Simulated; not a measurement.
Reactions of C₂H₆S, SMILES `CSC`.

Gas-phase electronic energies from the program, PBE0-D4/def2-TZVP geometries. CCSD(T)/CBS adds triple-zeta CCSD(T) − MP2 to the extrapolated MP2 energy (def2 sets, frozen cores). This one scheme is used for every species, atoms too. Functionals use def2-TZVPP. B3LYP here is the variant with VWN-RPA as its local correlation; programs differ in this. No spin–orbit coupling; open shells (•) take unrestricted orbitals. Spin–orbit coupling would lower the free atoms: a little for Cl. Bonds to Se are less sure, by a few kJ/mol each and by 10 to 20 or more in all where they break to atoms, as the def2 sets lack core-valence functions. Scalar relativity is left out up to krypton. One conformer a species, not always the lowest.

```tsv
reaction	PBE0-D4 (eV)	ωB97X-V (eV)	r2SCAN-D4 (eV)	B3LYP-D4 (eV)
`CSC` + `OBO` → `CB(O)O` + CH₃SH	-0.39	-0.38	-0.41	-0.38
`CSC` + `C=CN[SiH3]` → `C=CN(C)[SiH3]` + CH₃SH	0.21	0.20	0.23	0.20
`CSC` + Cl• → `[CH2]SC`• + HCl	-0.34	-0.25	-0.46	-0.29
`CSC` + `N=C[SeH]` → `C[Se]C=N` + CH₃SH	-0.02	-0.02	-0.03	-0.04
`CSC` + `CC(=N)N` → `CNC(C)=N` + CH₃SH	0.17	0.15	0.19	0.15
```

Problem. Give the CCSD(T)/CBS values in the same order. (Best estimate.)

Solution. The calculation gave: -0.39, 0.20, -0.26, -0.05, 0.17 eV.

Largest T1 diagnostic: 0.018, for `[CH2]SC`•.

Wall times of runs on species here: PBE0-D4/def2-TZVP vibrational analysis (10 runs), 1.5 s to 3.8 min each. They ran on 2 to 4 threads of various AMD EPYC, Arm Neoverse and Intel Xeon processors (where recorded), plus one NVIDIA H100 GPU for one of the runs. Some shared hosts and GPUs; development build.
